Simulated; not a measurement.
Neutral mendelevium, configuration [Rn] 5f13 7s2.

Method: Dirac Kohn-Sham, PBEsol, spin-unpolarised, spherical densities, finite nucleus; open shells are shared between the two j in proportion to 2j + 1; Fermi nuclear charge, rms radius 5.89 fm (estimated from 0.836 A^(1/3) + 0.57 fm); computed with a radial shooting solver on a logarithmic mesh with Libxc functionals.

Energy parts (eV):
total: -974244.46
kinetic: 1262765.65
electron-nucleus: -2580445.66
Hartree: 358772.20
exchange-correlation: -15336.65

Orbitals (lengths in bohr, moments of r in powers of bohr; r(max) is where P^2 peaks):
[
 {"orbital": "1s1/2", "occ.": "2", "eigenvalue (eV)": "-145719.0", "<r>": "0.01182", "r(max)": "0.006781", "<1/r>": "146.3"},
 {"orbital": "2s1/2", "occ.": "2", "eigenvalue (eV)": "-28231.68", "<r>": "0.04867", "r(max)": "0.04185", "<1/r>": "37.88"},
 {"orbital": "2p1/2", "occ.": "2", "eigenvalue (eV)": "-27361.19", "<r>": "0.03878", "r(max)": "0.02891", "<1/r>": "37.98"},
 {"orbital": "2p3/2", "occ.": "4", "eigenvalue (eV)": "-21206.07", "<r>": "0.05031", "r(max)": "0.03910", "<1/r>": "25.41"},
 {"orbital": "3s1/2", "occ.": "2", "eigenvalue (eV)": "-7329.200", "<r>": "0.1274", "r(max)": "0.1189", "<1/r>": "13.61"},
 {"orbital": "3p1/2", "occ.": "2", "eigenvalue (eV)": "-6919.783", "<r>": "0.1188", "r(max)": "0.1092", "<1/r>": "13.55"},
 {"orbital": "3p3/2", "occ.": "4", "eigenvalue (eV)": "-5467.401", "<r>": "0.1395", "r(max)": "0.1292", "<1/r>": "10.20"},
 {"orbital": "3d3/2", "occ.": "4", "eigenvalue (eV)": "-4822.000", "<r>": "0.1196", "r(max)": "0.09855", "<1/r>": "10.11"},
 {"orbital": "3d5/2", "occ.": "6", "eigenvalue (eV)": "-4545.043", "<r>": "0.1255", "r(max)": "0.1037", "<1/r>": "9.508"},
 {"orbital": "4s1/2", "occ.": "2", "eigenvalue (eV)": "-1961.573", "<r>": "0.2746", "r(max)": "0.2634", "<1/r>": "5.838"},
 {"orbital": "4p1/2", "occ.": "2", "eigenvalue (eV)": "-1769.526", "<r>": "0.2713", "r(max)": "0.2583", "<1/r>": "5.737"},
 {"orbital": "4p3/2", "occ.": "4", "eigenvalue (eV)": "-1373.409", "<r>": "0.3104", "r(max)": "0.2960", "<1/r>": "4.592"},
 {"orbital": "4d3/2", "occ.": "4", "eigenvalue (eV)": "-1070.087", "<r>": "0.3038", "r(max)": "0.2824", "<1/r>": "4.421"},
 {"orbital": "4d5/2", "occ.": "6", "eigenvalue (eV)": "-1000.162", "<r>": "0.3149", "r(max)": "0.2928", "<1/r>": "4.208"},
 {"orbital": "4f5/2", "occ.": "6", "eigenvalue (eV)": "-600.2890", "<r>": "0.2971", "r(max)": "0.2437", "<1/r>": "3.973"},
 {"orbital": "4f7/2", "occ.": "8", "eigenvalue (eV)": "-580.7458", "<r>": "0.3024", "r(max)": "0.2481", "<1/r>": "3.894"},
 {"orbital": "5s1/2", "occ.": "2", "eigenvalue (eV)": "-451.0628", "<r>": "0.5567", "r(max)": "0.5344", "<1/r>": "2.658"},
 {"orbital": "5p1/2", "occ.": "2", "eigenvalue (eV)": "-370.9351", "<r>": "0.5724", "r(max)": "0.5444", "<1/r>": "2.548"},
 {"orbital": "5p3/2", "occ.": "4", "eigenvalue (eV)": "-267.2406", "<r>": "0.6546", "r(max)": "0.6191", "<1/r>": "2.106"},
 {"orbital": "5d3/2", "occ.": "4", "eigenvalue (eV)": "-149.9521", "<r>": "0.7140", "r(max)": "0.6538", "<1/r>": "1.886"},
 {"orbital": "5d5/2", "occ.": "6", "eigenvalue (eV)": "-134.6799", "<r>": "0.7422", "r(max)": "0.6771", "<1/r>": "1.799"},
 {"orbital": "6s1/2", "occ.": "2", "eigenvalue (eV)": "-61.4019", "<r>": "1.232", "r(max)": "1.121", "<1/r>": "1.097"},
 {"orbital": "6p1/2", "occ.": "2", "eigenvalue (eV)": "-37.5452", "<r>": "1.375", "r(max)": "1.212", "<1/r>": "0.9710"},
 {"orbital": "6p3/2", "occ.": "4", "eigenvalue (eV)": "-22.0030", "<r>": "1.675", "r(max)": "1.440", "<1/r>": "0.7712"},
 {"orbital": "5f5/2", "occ.": "5.57143", "eigenvalue (eV)": "-6.5023", "<r>": "1.070", "r(max)": "0.7972", "<1/r>": "1.265"},
 {"orbital": "5f7/2", "occ.": "7.42857", "eigenvalue (eV)": "-4.3613", "<r>": "1.120", "r(max)": "0.8149", "<1/r>": "1.218"},
 {"orbital": "7s1/2", "occ.": "2", "eigenvalue (eV)": "-4.1250", "<r>": "3.789", "r(max)": "3.154", "<1/r>": "0.3302"}
]

The highest occupied level is 7s1/2 at -4.125 eV. Summed over all electrons, <r^2> = 86.15 bohr^2, which gives a Langevin (diamagnetic) susceptibility term of -68.2 x 10^-6 cm^3/mol. The density falls to 0.001 e/bohr^3 at r = 4.98 bohr.

Run time: the calculation behind this took 0.25 s of wall time on one thread (processor not recorded).
